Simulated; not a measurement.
Task: Species: Hs-. Configuration: [Rn] 5f14 6d7 7s2. Method: scalar-relativistic Kohn-Sham, LDA (Slater exchange, VWN5 correlation), spin-polarised, spherical densities, point nucleus; open shells are filled with parallel spins first (spin-orbit coupling, left out, can overturn this in heavy ions); hard spherical wall at 8 bohr; computed with a radial shooting solver on a logarithmic mesh with Libxc functionals. Some entries of the table are withheld. Estimate them.

orbital  occ.  eigenvalue (hartree)  r(max) (bohr)  <1/r> (bohr^-1)
1s up       1             -6432.002       0.005750            173.7
1s down     1             -6432.002       0.005750            173.7
2s up       1             -1286.072        0.03665            40.88
2s down     1             -1286.070        0.03665            40.88
2p up       3             -985.2023        0.03348            29.83
2p down     3             -985.2000        0.03348            29.83
3s up       1             -340.5266         0.1056            14.64
3s down     1             -340.5255         0.1056            14.64
3p up       3             -259.9611         0.1134            11.65
3p down     3             -259.9600         0.1134            11.65
3d up       5             -208.3409        0.09360            10.55
3d down     5             -208.3392        0.09360            10.55
4s up       1             -94.77418         0.2341            6.400
4s down     1             -94.77210         0.2341            6.400
4p up       3             -68.72455         0.2599            5.264
4p down     3             -68.72252         0.2599            5.264
4d up       5             -49.07495         0.2625            4.724
4d down     5             -49.07263         0.2625            4.724
4f up       7             -30.25480         0.2218            4.375
4f down     7             -30.25261         0.2218            4.375
5s up       1             -23.29257         0.4690            3.013
5s down     1             -23.28806         0.4690            3.013
5p up       3             -14.71575         0.5346            2.481
5p down     3             -14.71147         0.5346            2.481
5d up       5              -7.69494         0.5904            2.105
5d down     5              -7.69008         0.5904            2.106
6s up       1              -3.58658         0.9497            1.325
6s down     1              -3.56508         0.9485            1.329
6p up       3              -1.44506          1.162            1.006
6p down     3              -1.40657          1.158            1.011
5f up       7              -1.26701         0.6703            1.625
5f down     7              -1.25602         0.6700            1.630
7s up       1              -0.04622          2.389           0.4359
7s down     1              -0.01039          2.431           0.4206
6d up       5               0.07178          1.617           0.5956
6d down     2               0.11697          1.615           0.5792
7p up       0               0.17768          4.008              (1)
7p down     0               0.19227          4.205              (2)
7d up       0               0.35731          5.482              (3)
7d down     0               0.36741          5.541              (4)
6f up       0                   (5)          5.475           0.2043
6f down     0                   (6)          5.515           0.2015

Result: 
(1) 7p up <1/r> (bohr^-1): 0.2765
(2) 7p down <1/r> (bohr^-1): 0.2670
(3) 7d up <1/r> (bohr^-1): 0.2620
(4) 7d down <1/r> (bohr^-1): 0.2729
(5) 6f up eigenvalue (hartree): 0.43503
(6) 6f down eigenvalue (hartree): 0.44147

The calculation behind this took 0.57 s (wall time) on one thread (processor not recorded).
